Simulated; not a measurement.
Isolated molecules relaxed with PBE0-D4/def2-TZVP; ΔE leaves out vibrations. CCSD(T)/CBS is the MP2 limit (def2-TZVPP, def2-QZVPP) plus CCSD(T) − MP2 in def2-TZVPP, frozen cores. DFT in def2-TZVPP. def2 core potentials past Kr. For Br, Ga, I outer-core shells are correlated without core-valence functions, which leaves a few kJ/mol of doubt a bond. Scalar relativity is left out up to krypton.

`[CH3][Ga]([Cl])[I]` + `FC(F)Br` → `[CH3][GaH][Cl]` + `FC(F)(Br)I`  (formal exchange of groups at a Ga–I bond)

**Question.** Is it downhill or uphill in electronic energy at CCSD(T)/CBS, and by how much? (An estimate is asked.)

**Answer.** The calculation gave: Uphill: ΔE = +212.6 kJ/mol.

**Question.** What do these levels give: BLYP-D4, ωB97X-V, revPBE, LC-ωPBE, CCSD/def2-TZVPP, CCSD(T)/def2-TZVPP? (An estimate is asked.)

**Answer.** The program gave: BLYP-D4 196.1, ωB97X-V 210.0, revPBE 202.7, LC-ωPBE 213.1, CCSD/def2-TZVPP 221.3, CCSD(T)/def2-TZVPP 216.0 kJ/mol.

Largest T1 diagnostic among the species: 0.011.

From PBE to PBE0 (25 % exact exchange), in def2-TZVPP and without D4, ΔE moves by +14.7 kJ/mol. In def2-TZVPP, CCSD(T) changes the Hartree–Fock value by −33.1 kJ/mol (the triples alone add −5.3 kJ/mol) and MP2 changes it by −29.8 kJ/mol.

Wall times of runs on species here (5 to 7 atoms): BLYP-D4/def2-TZVPP single point (4 runs), 0.95 to 4.9 s each; PBE0-D4/def2-TZVP vibrational analysis (4 runs), 22 s to 4.1 min each. They ran on 2 to 4 threads of Arm Neoverse V1 (where recorded). Some hosts were shared, so the times are rough. The program was a development build.
